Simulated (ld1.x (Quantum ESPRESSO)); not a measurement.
No (Z = 102) TM: all-electron and pseudo phase curves

```json
{
  "Element": "nobelium (No)",
  "Generator": "ld1.x (Quantum ESPRESSO) 7.5",
  "Type": "norm-conserving Troullier–Martins (Kleinman–Bylander form)",
  "Functional": "PBE",
  "Relativity": "scalar-relativistic",
  "Frozen core": "[Xe] 4f14",
  "Valence charge": "34",
  "Reference configuration": "5d10 5f14 6s2 6p6 7s2 7p0",
  "Partial waves": "6s (bound): rc 1.85 bohr; 5d (bound): rc 1.10 bohr; 5f (bound): rc 1.15 bohr; 6p (bound): rc 1.50 bohr",
  "Local potential": "the p channel",
  "Core correction": "a·sin(br)/r model core inside 0.95 bohr"
}
```

Occupied shells without a wave of their own: 7s. They enter only through the test configuration that unscreens the potential, and ld1.x also counts them in the model core charge.

The phase is arctan(r·u′/u) with u = r·R(r), unwrapped; energies in Ry, scanned from -13 to 5 Ry. A pole is an energy at which the radial function vanishes at the test radius. The pseudo phase is shifted by a multiple of π to meet the all-electron one at the reference energy, and phase errors are pseudo minus all-electron; the curves can meet again beyond the range given. Levels narrower than the energy grid can be missing from the lists of poles.

Question: For each channel, where are the poles, and over which energies does the pseudopotential scatter like the atom?

Answer:

| channel | radius (bohr) | reference energy (Ry) | poles, all-electron | poles, pseudo | unbroken range about the reference energy with phases within 0.05 rad | phase error 1 Ry above the reference energy (rad) |
| --- | --- | --- | --- | --- | --- | --- |
| s | 2.00 | -4.70 | -4.14 | -4.15 | below 0.0 | -0.002 |
| p | 2.00 | -1.88 | -0.26 | -0.27 | below 4.2 | -0.001 |
| d | 2.00 | -10.77 | -10.75, 4.23 | -10.75 | below -1.4 | +0.000 |
| f | 2.00 | -0.42 | -0.09 | -0.09 | below 2.9 | +0.005 |

ld1.x takes every shell without a wave as core, so the model core holds the 7s electrons as well and exchange and correlation see them twice. This cancels in the reference configuration, but the file is broken for other ones, and its errors say nothing about a proper core correction.

Phases in the f channel:

| E (Ry) | all-electron | pseudo |
| --- | --- | --- |
| -13.00 | 1.437 | 1.437 |
| -12.04 | 1.433 | 1.433 |
| -11.08 | 1.427 | 1.427 |
| -10.12 | 1.421 | 1.421 |
| -9.16 | 1.414 | 1.414 |
| -8.20 | 1.406 | 1.406 |
| -7.24 | 1.397 | 1.397 |
| -6.28 | 1.385 | 1.385 |
| -5.32 | 1.371 | 1.371 |
| -4.36 | 1.352 | 1.353 |
| -3.40 | 1.326 | 1.327 |
| -2.44 | 1.283 | 1.284 |
| -1.48 | 1.179 | 1.181 |
| -0.52 | -0.750 | -0.749 |
| 0.44 | -1.735 | -1.731 |
| 1.40 | -1.865 | -1.855 |
| 2.36 | -2.004 | -1.978 |
| 3.32 | -2.280 | -2.197 |
| 4.28 | -3.059 | -2.750 |

The calculation behind this took 2.8 s of wall time on one thread (processor not recorded).
